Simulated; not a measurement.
Task: Calculated with a radial shooting solver on a logarithmic mesh with Libxc functionals: scalar-relativistic Kohn-Sham, exchange-only LDA, spin-unpolarised, spherical densities, finite nucleus; Fermi nuclear charge, rms radius of each element as measured or else 0.836 A^(1/3) + 0.57 fm. Response by self-consistent Sternheimer equations with the Hartree and adiabatic exchange-only LDA kernel, the relativistic mass of each level held fixed and spin-orbit coupling left out. For heavy and open-shell atoms this level of theory can miss by tens of per cent. Rank Ac4+, Ac5+, Ac, Ac3+, Ac6+, Ac2+, Ac+ (NIST ground configurations) by static dipole polarisability, largest first.

Result: Ac 215.9, Ac+ 100.4, Ac2+ 50.45, Ac3+ 10.21, Ac4+ 8.068, Ac5+ 6.450, Ac6+ 5.184 bohr^3.

Cost: 7 timed runs behind this needed 0.91 to 1.5 s of wall time each (median 1.1 s), on one thread (processor not recorded).
